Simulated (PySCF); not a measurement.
The vertical singlet excitations below were computed for one of the candidates. Theory: TDDFT CAM-B3LYP/def2-SVPD, vertical, gas phase, core orbitals frozen in the response in PySCF. Geometries: GFN2-xTB, one conformer each.

```csv
state,E (eV),λ (nm),f
S1,2.71,458.2,0.0006
S2,4.90,252.9,0.183
S3,5.92,209.3,0.090
S4,6.19,200.4,0.074
S5,6.25,198.4,0.028
S6,6.35,195.1,0.055
S7,6.59,188.2,0.0024
S8,6.59,188.0,0.0035
```

Orbital energies (eV): HOMO-3 -10.34, HOMO-2 -9.95, HOMO-1 -8.75, HOMO -7.80, LUMO -1.01, LUMO+1 0.97, LUMO+2 1.27.

Question: Which candidate is it? All have the formula C5H9ClSSi.
A. `[SiH3]CC(=S)C1(Cl)CC1`
B. `C=C/C=C(\C)S[SiH2]Cl`
C. `C=C/C=C(/C)S[SiH2]Cl`
D. `S([C@@H]1C[C@H]1C(=C)Cl)[SiH3]`
E. `C#CCS[Si@H](Cl)CC`

Answer: A. Its S1, at 2.71 eV, is the lowest among the candidates; the nearest of the others has S1 at 5.10 eV. S1 is HOMO→LUMO (98%). S1 has the pattern of n→π* at C=S. At the same level the other candidates give, for their lowest levels:
- `C=C(Cl)[C@@H]1C[C@H]1S[SiH3]`: 5.74 eV (f 0.006); 6.07 eV (f 0.008); 6.49 eV (f 0.061); 6.52 eV (f 0.422); 6.71 eV (f 0.048); T1 4.07 eV; HOMO -8.21, LUMO 0.73 eV
- `C=C/C=C(\C)S[SiH2]Cl`: 5.10 eV (f 0.483); 5.47 eV (f 0.028); 5.76 eV (f 0.356); 6.19 eV (f 0.005); 6.23 eV (f 0.023); T1 3.02 eV; HOMO -7.72, LUMO -0.10 eV
- `C#CCS[Si@H](Cl)CC`: 5.43 eV (f 0.002); 6.28 eV (f 0.006); 6.31 eV (f 0.036); 6.63 eV (f 0.025); 6.69 eV (f 0.010); T1 4.90 eV; HOMO -8.46, LUMO 0.69 eV
- `C=C/C=C(/C)S[SiH2]Cl`: 5.26 eV (f 0.254); 5.47 eV (f 0.411); 5.85 eV (f 0.009); 6.05 eV (f 0.013); 6.30 eV (f 0.018); T1 3.08 eV; HOMO -7.88, LUMO -0.08 eV

Shape of the structure used: `[SiH3:1][CH2:2][C:3](=[S:4])[C:5]1([Cl:6])[CH2:7][CH2:8]1`: Si1–C2–C3–S4 -106°, C2–C3–C5–Cl6 -5°.
Triplets come from the Tamm–Dancoff approximation.

Cost: 5 timed runs behind this (TDDFT CAM-B3LYP/def2-SVPD; inputs of 17 atoms) needed 1.8 to 2.5 min of wall time each (median 2.3 min), on one thread of Arm Neoverse N1 or Arm Neoverse V1. The hosts were shared with other jobs.
